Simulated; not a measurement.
All-electron atom: Pm5+ in [Kr] 4d9 4f3 5s2 5p6 (not the ground configuration). Calculated with a radial shooting solver on a logarithmic mesh with Libxc functionals: non-relativistic Kohn-Sham, PBE, spin-polarised, spherical densities, point nucleus; open shells are filled with parallel spins first (spin-orbit coupling, left out, can overturn this in heavy ions); relativity is left out, which matters for an element this heavy.

Normalised radial functions P(r) = r R(r), r in bohr:

r	4d down	4f down
0.00108	0.0000	0.0000
0.001429	0.0000	0.0000
0.001875	0.0000	0.0000
0.002481	0.0001	0.0000
0.003256	0.0001	0.0000
0.004274	0.0003	0.0000
0.005656	0.0007	0.0000
0.007423	0.0015	0.0000
0.009822	0.0032	0.0000
0.01289	0.0068	0.0001
0.01706	0.0145	0.0002
0.02239	0.0296	0.0005
0.02939	0.0584	0.0012
0.03889	0.1126	0.0034
0.05104	0.2018	0.0085
0.06753	0.3421	0.0209
0.08864	0.5201	0.0477
0.1164	0.6976	0.1018
0.154	0.7806	0.2049
0.2021	0.6326	0.3681
0.2674	0.1579	0.6015
0.3509	-0.5264	0.8559
0.4606	-1.1406	1.0630
0.6095	-1.3646	1.1342
0.8	-1.1137	1.0227
1.059	-0.6353	0.7720
1.389	-0.2571	0.4911
1.838	-0.0649	0.2431
2.413	-0.0098	0.0907
3.167	-0.0008	0.0230
4.191	0.0000	0.0032

4d down: eigenvalue -200.24 eV, 1 radial node at r = 0.286 bohr, <r> = 0.671 bohr, 90 % of the charge inside 1.00 bohr. 4f down (empty): eigenvalue -76.345 eV, 0 radial nodes, <r> = 0.799 bohr, 90 % of the charge inside 1.30 bohr.

Cost: the calculation behind this needed 0.42 s of wall time on one thread (processor not recorded).
